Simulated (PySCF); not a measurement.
CH4ClFOSi, SMILES C[Si](O)(F)Cl. Atoms are numbered in the order given.

```xyz
9

C      1.8025    -0.1911    -0.7968
Si     0.0231    -0.0199    -0.3444
O     -0.8300    -1.2800    -0.9691
F     -0.5751     1.3754    -0.9184
Cl    -0.2398     0.0784     1.7076
H      2.2219    -1.1126    -0.3655
H      2.3796     0.6659    -0.4179
H      1.9145    -0.2346    -1.8915
H     -1.7617    -1.3651    -0.7330
```
Charge 0, spin multiplicity 1.

Geometry optimised at B3LYP-D3(BJ)/def2-SVP. This is a generated structure with no PubChem entry under its InChIKey; it may be hypothetical. Other conformers were not sampled.

The numbers are results of PBE/def2-TZVP run with PySCF, not measurements.

ESP charges are fitted to the potential on shells at 1.4 to 2.0 van der Waals radii. Atomic charges (e):

```tsv
atom	meta-Löwdin	Mulliken	Löwdin	ESP fit	IAO
C1	-0.64	-0.47	-0.43	-0.67	-0.78
Si2	1.32	0.69	-0.36	0.70	1.46
O3	-0.72	-0.47	-0.07	-0.58	-0.77
F4	-0.48	-0.28	0.02	-0.27	-0.52
Cl5	-0.30	-0.23	0.23	-0.20	-0.32
H6	0.15	0.15	0.14	0.19	0.18
H7	0.15	0.15	0.14	0.19	0.18
H8	0.15	0.15	0.14	0.22	0.18
H9	0.36	0.32	0.18	0.40	0.38
```

Computed Mayer and Wiberg (Löwdin basis) orders of the bonds:
```json
[
 {"bond": "C1–Si2", "Mayer": "1.04", "Wiberg": "1.23"},
 {"bond": "Si2–O3", "Mayer": "1.28", "Wiberg": "1.72"},
 {"bond": "Si2–F4", "Mayer": "1.15", "Wiberg": "1.70"},
 {"bond": "Si2–Cl5", "Mayer": "1.16", "Wiberg": "1.79"},
 {"bond": "C1–H6", "Mayer": "0.93", "Wiberg": "0.89"},
 {"bond": "C1–H7", "Mayer": "0.94", "Wiberg": "0.89"},
 {"bond": "C1–H8", "Mayer": "0.93", "Wiberg": "0.89"},
 {"bond": "O3–H9", "Mayer": "0.87", "Wiberg": "1.01"}
]
```
